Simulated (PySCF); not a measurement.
# How methods differ on the excitation energy of Rn+

Rn+ [Xe] 4f14 5d10 6s2 6p5 (2P) → Rn+ [Xe] 4f14 5d10 6s1 6p6 (2S), as a difference of total energies. Computed with PySCF 2.14 in aug-cc-pVQZ-PP with one added diffuse shell each of s, p, d, f, g type with ECP60MDF (8s8p6d4f3g, 117 functions), with a scalar-relativistic core potential. Correlated levels: valence: 5s2 5p6 5d10 frozen. The calculations carry no spin-orbit coupling.

```
           method  excitation energy (eV)
              UHF                  17.205
              LDA                  14.798
              PBE                  14.755
             PBE0                  15.399
           r2SCAN                  15.176
          wB97X-V                  15.685
           revPBE                  14.765
              M06                  15.155
    MP2 (valence)                  15.295
SCS-MP2 (valence)                  15.050
```

**Question.** How much does correlation contribute at MP2 (valence)?

**Answer.** 15.295 − (17.205) = -1.910 eV, measured against UHF.
